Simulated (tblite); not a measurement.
C₅H₁₄SSi.
Z-matrix (Å and degrees, GFN2-xTB geometry), rows numbered from 1:
```
C 
C   1  1.5232
C   2  1.5234  1  112.68
C   3  1.5205  2  113.12  1  -175.09
Si  4  1.9056  3  114.30  2    73.51
S   3  1.8457  2  111.58  1    58.91
C   6  1.8157  3  102.79  2    63.82
H   1  1.0876  2  110.52  3   -57.29
H   1  1.0874  2  110.50  3  -177.66
H   1  1.0876  2  110.34  3    62.27
H   2  1.0931  1  109.83  3   122.40
H   2  1.0928  1  109.44  3  -120.17
H   3  1.0940  2  109.38  1   -52.17
H   4  1.0927  3  109.35  2   -49.94
H   4  1.0929  3  108.36  2  -165.92
H   5  1.4628  4  107.88  3   171.83
H   5  1.4648  4  110.81  3   -69.06
H   5  1.4629  4  108.96  3    51.82
H   7  1.0858  6  110.09  3    59.45
H   7  1.0860  6  110.27  3   -63.39
H   7  1.0850  6  105.85  3   178.04
```

Method: GFN2-xTB as coded in tblite; computed harmonic values from a numerical Hessian at the method's own geometry, unscaled. This tight-binding method is rough: wavenumbers can miss measured ones by several per cent, in bad cases by 10 to 20. Modes of hydrogen on silicon can be 10 to 20 % off. One conformer, not necessarily the lowest.

Harmonic wavenumbers (cm⁻¹): 35.1, 45.0, 81.0, 124.7, 141.3, 174.1, 208.0, 212.4, 237.2, 287.6, 407.3, 432.4, 513.4, 546.3, 657.2, 730.5, 753.0, 769.5, 786.5, 793.8, 805.4, 839.4, 922.5, 936.8, 945.6, 1048.9, 1066.5, 1078.9, 1120.7, 1180.9, 1221.1, 1244.3, 1279.4, 1294.3, 1312.4, 1345.8, 1415.7, 1451.9, 1455.2, 1477.6, 1493.2, 1496.4, 1503.6, 2254.4, 2273.5, 2274.9, 2941.4, 2956.4, 2959.2, 2970.3, 2977.0, 3024.7, 3029.6, 3035.2, 3036.9, 3042.3, 3060.3.

A = 2248, B = 1019, C = 807.4 MHz; mass 134.059 u (most abundant isotopes); point group C1, symmetry number 1.

Problem. Zero-point energy?

Solution. ½Σν̃ = 37854 cm⁻¹ = 452.84 kJ/mol.

Problem. What is S at 500 K and 1 bar for an ideal gas of classical rigid rotors and harmonic oscillators?

Solution. Translation 180.69, rotation 130.05, vibration 243.95: S = 554.7 J/(mol K).

Problem. And Cp and H(500 K) − H(0)?

Solution. Cp = 257.72 J/(mol K), of which vibrations give 224.46 (their classical limit is 57 R = 473.9); H(500 K) − H(0) = 76.47 kJ/mol without the zero-point energy, 59.84 from vibrations.

Problem. What must be added to the electronic energy to get the Gibbs energy at 500 K and 1 bar?

Solution. ZPE + [H(500 K) − H(0)] − T·S = 452.84 + 76.47 − 277.35 = 251.96 kJ/mol.

Problem. Which modes carry the vibrational entropy at 500 K?

Solution. 35.1 cm⁻¹: 27.38; 45.0 cm⁻¹: 25.32; 81.0 cm⁻¹: 20.44; 124.7 cm⁻¹: 16.88; 141.3 cm⁻¹: 15.85; 174.1 cm⁻¹: 14.15 J/(mol K); the other 51 give 123.93 together.

Hindered rotation and anharmonicity are outside this model. Other conformers, if any are populated, would add a mixing term that is left out. The structure is chiral; the term R ln 2 for an equal mix with its mirror image is left out.

The GFN2-xTB harmonic vibrations run behind this (21 atoms in its input) took 0.68 s (wall time) on one thread of Arm Neoverse V2. The host was shared with other jobs, which can slow a run.
